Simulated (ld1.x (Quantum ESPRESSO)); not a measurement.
antimony PAW: all-electron and pseudo phase curves

antimony, PAW, made with ld1.x (Quantum ESPRESSO) 7.5 (PBE, scalar-relativistic). Core [Kr], reference 4d10 5s1.5 5p3.5. Waves: 5s (bound): rcut 2.15, rcutus 2.30 bohr; 5s channel at 1.45 Ry: rcut 2.15, rcutus 2.30 bohr; 5p (bound): rcut 1.75, rcutus 2.00 bohr; 5p channel at 0.85 Ry: rcut 1.75, rcutus 2.00 bohr; 4d (bound): rcut 1.05, rcutus 1.15 bohr; 4d channel at -1.25 Ry: rcut 1.05, rcutus 1.15 bohr. Local part: all-electron potential smoothed inside 1.95 bohr (lloc = -1). Core correction: Bessel-smoothed model core inside 0.65 bohr. Augmentation charge: PSQ, inside the norm-conserving radii.

The phase is arctan(r·u′/u) with u = r·R(r), unwrapped; energies in Ry, scanned from -5 to 5 Ry. A pole is an energy at which the radial function vanishes at the test radius. The pseudo phase is shifted by a multiple of π to meet the all-electron one at the reference energy, and phase errors are pseudo minus all-electron; the curves can meet again beyond the range given. Levels narrower than the energy grid can be missing from the lists of poles.

```json
{"channel": "s", "radius (bohr)": "2.49", "reference energy (Ry)": "-0.97", "poles, all-electron": "0.51", "poles, pseudo": "0.51, 3.05", "unbroken range about the reference energy with phases within 0.05 rad": "below 2.9", "phase error 1 Ry above the reference energy (rad)": "-0.000"}
{"channel": "p", "radius (bohr)": "2.49", "reference energy (Ry)": "-0.38", "poles, all-electron": "1.89", "poles, pseudo": "1.89, 4.72", "unbroken range about the reference energy with phases within 0.05 rad": "below 3.8", "phase error 1 Ry above the reference energy (rad)": "+0.000"}
{"channel": "d", "radius (bohr)": "2.49", "reference energy (Ry)": "-2.51", "poles, all-electron": "-2.45, 4.34", "poles, pseudo": "-2.45, 4.36", "unbroken range about the reference energy with phases within 0.05 rad": "the whole range", "phase error 1 Ry above the reference energy (rad)": "+0.000"}
```

Phases in the s channel:

```tsv
E (Ry)	all-electron	pseudo
-5.00	1.356	1.355
-4.74	1.347	1.346
-4.48	1.336	1.336
-4.22	1.325	1.324
-3.96	1.311	1.310
-3.70	1.295	1.294
-3.44	1.275	1.274
-3.18	1.251	1.250
-2.92	1.219	1.219
-2.66	1.178	1.177
-2.40	1.119	1.119
-2.14	1.031	1.031
-1.88	0.885	0.884
-1.62	0.609	0.608
-1.36	0.065	0.065
-1.10	-0.625	-0.626
-0.84	-1.053	-1.053
-0.58	-1.268	-1.268
-0.32	-1.389	-1.390
-0.06	-1.467	-1.467
0.20	-1.522	-1.522
0.46	-1.563	-1.563
0.72	-1.597	-1.597
0.98	-1.627	-1.627
1.24	-1.653	-1.653
1.50	-1.678	-1.678
1.76	-1.703	-1.704
2.02	-1.729	-1.730
2.28	-1.757	-1.759
2.54	-1.788	-1.794
2.80	-1.825	-1.848
3.06	-1.870	-4.802
3.32	-1.928	-5.012
3.58	-2.006	-5.090
3.84	-2.119	-5.184
4.10	-2.294	-5.319
4.36	-2.583	-5.531
4.62	-3.033	-5.875
4.88	-3.541	-6.361
```

The run behind this took 1.7 s of wall time on one thread (processor not recorded).
